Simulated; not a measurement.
The numbers below are computed, except where a source is named.
Neutral livermorium inside a hard spherical wall (all orbitals vanish at R), configuration held at [Rn] 5f14 6d10 7s2 7p4 and not refilled when levels cross. Code: a radial shooting solver on a logarithmic mesh with Libxc functionals. Model: scalar-relativistic Kohn-Sham, PBEsol, spin-polarised, spherical densities, finite nucleus; open shells are filled with parallel spins first (spin-orbit coupling, left out, can overturn this in heavy ions); Fermi nuclear charge, rms radius 6.12 fm (estimated from 0.836 A^(1/3) + 0.57 fm). Eigenvalues in eV for spin up, with the zero of energy where the potential of the charges vanishes at infinity; a dash marks a level that is unbound or too diffuse for the functional's potential to be trusted. A positive occupied level is held by the wall or, in an anion where self-interaction has pushed it up, behind a barrier. The pressure on the wall is -dE/dV.

| R (bohr) | E (hartree) | kinetic (hartree) | e(6p) | e(6d) | e(7s) | e(7p) | e(7d, empty) | e(6f, empty) | pressure (GPa) |
|---|---|---|---|---|---|---|---|---|---|
| free | -51633.7855 | 70685.417 | -94.384 | -26.443 | -21.793 | -5.684 | - | - | 0 |
| 20 | -51633.7855 | 70685.417 | -94.384 | -26.443 | -21.793 | -5.684 | - | - | < 0.0001 |
| 10 | -51633.7851 | 70685.422 | -94.350 | -26.409 | -21.761 | -5.657 | 1.607 | 4.385 | 0.0123 |
| 8 | -51633.7805 | 70685.459 | -94.138 | -26.202 | -21.571 | -5.486 | 2.668 | 6.234 | 0.219 |
| 6 | -51633.7287 | 70685.778 | -92.895 | -25.003 | -20.508 | -4.381 | 6.050 | 9.938 | 4.54 |
| 3.5 | -51632.1275 | 70693.475 | -81.633 | -14.673 | -10.696 | 10.705 | 35.700 | 28.639 | 505 |
| 2.5 | -51623.6219 | 70730.382 | -56.594 | 9.859 | 20.652 | 60.309 | 110.74 | 66.621 | 7850 |

Cost: 7 timed runs behind this took 0.45 to 0.51 s of wall time each (median 0.48 s), on one thread (processor not recorded).
